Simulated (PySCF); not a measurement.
## Static response to an electric field

Species: Mo(C2H4)(CO)5, C₇H₄MoO₅ (singlet state).
Structure used (PBE0-D3(BJ)/def2-SVP), in Å, numbered top down from 1:
```
atom  x, y, z in Å
Mo1    0.0021    0.0014   -0.5193
C2    -0.0021   -0.6934    1.8001
C3    -0.0138    0.6866    1.8031
H4    -0.9252   -1.2576    1.9565
H5     0.9288   -1.2408    1.9677
H6     0.9083    1.2483    1.9727
H7    -0.9456    1.2354    1.9617
C8    -0.0099    0.0053   -2.5173
O9    -0.0226    0.0066   -3.6635
C10    2.0448    0.0040   -0.4931
O11    3.1889    0.0048   -0.4908
C12   -2.0406   -0.0035   -0.4935
O13   -3.1846   -0.0064   -0.4909
C14    0.0044    2.0447   -0.6328
O15    0.0077    3.1839   -0.7263
C16    0.0114   -2.0404   -0.6385
O17    0.0194   -3.1792   -0.7355
```

Level: CAM-B3LYP/def2-SVPD (PySCF), static field, nuclei fixed, core orbitals frozen in the response. The polarisability tensor in these axes (au):

```
x   150.43  -0.02   0.13
y    -0.02 150.07  -0.02
z     0.13  -0.02 145.86
```

What are the eigenvalues, a third of the trace, and Δα (Δα² = ½Σ(αi − αj)² over the three pairs)?

Principal values 145.85, 150.07 and 150.43 au; mean 148.79 au = 22.05 Å³ = 24.53 × 10⁻⁴⁰ C²·m²/J; Δα = 4.41 au (3 % of the mean).

What is the dipole moment, and where does it point?

(-0.01, 0.00, 2.75) D, 2.75 D in size, pointing from the negative to the positive side. Measured along this direction, the outermost atoms are O9 at the negative end and H6, H7, H5 and H4 at the positive end.

Form Σ f/ω² (atomic units) for the 10 lowest TDDFT singlets, given as eV and f, and set it beside the mean polarisability, which is this sum over all singlets: 3.56, 0.0000; 3.74, 0.0044; 3.86, 0.0000; 4.03, 0.0000; 4.08, 0.0002; 4.19, 0.0000; 4.20, 0.0000; 4.29, 0.0190; 4.34, 0.0344; 4.48, 0.0084.

They add up to 2.67 au, 1.8 % of the 148.79 au; the largest single term is 1.35 au, from the state at 4.34 eV. Terms in order: 0.00, 0.24, 0.00, 0.00, 0.01, 0.00, 0.00, 0.76, 1.35, 0.31 au. Higher excitations give the rest. The strengths listed sum to 0.066.

Find the Langevin capture rate constant for NH4+ (18.034 u) meeting this molecule (265.911 u), k = 2.342 × 10⁻⁹ cm³/s × √(α in Å³ / reduced mass in u).

The reduced mass is 16.89 u, so k = 2.68 × 10⁻⁹ cm³/s. The formula leaves out the permanent dipole, which adds to the capture rate.

What depolarisation ratio follows for Rayleigh scattering of linearly polarised light, taking the static tensor?

ρ = 3Δα²/(45ᾱ² + 4Δα²) = 58.4/(996174 + 77.8) = 5.86e-05.

How large is μ²/3kT at 250 K beside α?

In Gaussian units μ²/3kT = 73.26 Å³ against 22.05 Å³, a ratio of 3.32; the Debye molar polarisation (4π/3)N_A(α + μ²/3kT) is 240.4 cm³/mol, leaving out the vibrational part.

Geometry: PBE0-D3(BJ)/def2-SVP; no solvent, vibrations or thermal averaging. Atoms past krypton carry effective core potentials; spin–orbit coupling is left out.

Cost: the TDDFT CAM-B3LYP/def2-SVPD run behind this (17 atoms in its input) took 7 min of wall time on one thread of AMD EPYC, with a peak memory of 2 GiB. The host was shared with other jobs.
